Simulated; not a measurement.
Reactions of `CB[CH2][AlH2]`.

Gas-phase electronic energies from the program, PBE0-D4/def2-TZVP geometries. CBS: MP2 limit from def2 TZ/QZ plus the TZ coupled-cluster correction, frozen cores. def2 core potentials past Kr. For Ge, Sb outer-core shells are correlated without core-valence functions, which leaves a few kJ/mol of doubt a bond. Scalar relativity is left out up to krypton. One conformer a species, not always the lowest.

Order these by ΔE at CCSD(T)/CBS, lowest first. (Best estimate.)
A. `CB[CH2][AlH2]` + `C[BH][SbH2]` → `C[BH][AlH2]` + `CB[CH2][SbH2]`
B. `CB[CH2][AlH2]` + `C[SiH](F)[GeH3]` → `F[SiH]([AlH2])[GeH3]` + `CBCC`
C. `CB[CH2][AlH2]` + `B[CH2][AlH][OH]` → `[OH][AlH][AlH2]` + `BCCBC`
D. `CB[CH2][AlH2]` + `N[SiH2]S` → `N[SiH2][S][AlH2]` + `CBC`
E. `CB[CH2][AlH2]` + `CC(=N)O` → `C/N=C(\C)O` + `B[CH2][AlH2]`
F. `CB[CH2][AlH2]` + `N[SiH2]F` → `F[SiH2][NH][AlH2]` + `CBC`

D (-101.2 kJ/mol), F (-75.3 kJ/mol), A (+69.4 kJ/mol), E (+80.1 kJ/mol), B (+93.4 kJ/mol), C (+128.4 kJ/mol).

Largest T1 diagnostic: 0.014, for `C[BH][SbH2]`.

Wall times of runs on species here: PBE0-D4/def2-TZVP vibrational analysis (17 runs), 33 s to 3.6 min each. They ran on 2 to 4 threads of various AMD EPYC, Arm Neoverse and Intel Xeon processors (where recorded). Some shared hosts; development build.
